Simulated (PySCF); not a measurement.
Orbital gap (eV) of eight silicon and germanium compounds: PBE beside HF, computed with PySCF for isolated molecules in the bases named; differences from unrounded values. The eight are the first of their class met in an unordered collection, after screening for sound electronic states; none was chosen by its value. Each molecule has one DFT geometry for both levels.

| molecule | basis | HF | PBE | difference |
|---|---|---|---|---|
| Si(Cl)3(SiH3) (Cl₃H₃Si₂), SMILES [SiH3][Si](Cl)(Cl)Cl | def2-TZVP | 14.30 | 5.88 | -8.43 |
| Si(F)2(NCO)(OH) (CHF₂NO₂Si), SMILES O=C=N[Si](O)(F)F | def2-TZVP | 16.09 | 7.00 | -9.09 |
| H₈N₂Si₂, SMILES N[SiH](N)[SiH3] | def2-TZVP | 13.00 | 5.06 | -7.93 |
| FGeH₆NSi, SMILES F[SiH2][NH][GeH3] | def2-TZVP | 14.21 | 5.69 | -8.51 |
| Ge₂H₆S, SMILES [S]([GeH3])[GeH3] | def2-TZVP | 12.92 | 4.84 | -8.08 |
| CH₄ClNOSi₂, SMILES O[Si@@]1(Cl)N=C[SiH2]1 | def2-TZVP | 12.96 | 3.19 | -9.78 |
| H8N2OSi2, SMILES O[Si@@H](N[SiH3])N | def2-TZVP | 14.10 | 5.78 | -8.32 |
| C2H5ClGeO, SMILES [Cl][GeH]1[CH2]O[CH2]1 | def2-TZVP | 14.14 | 4.92 | -9.21 |

PBE lies below HF in 8 and above it in 0 of the eight; the mean signed difference is -8.67 and the largest -9.78 eV.
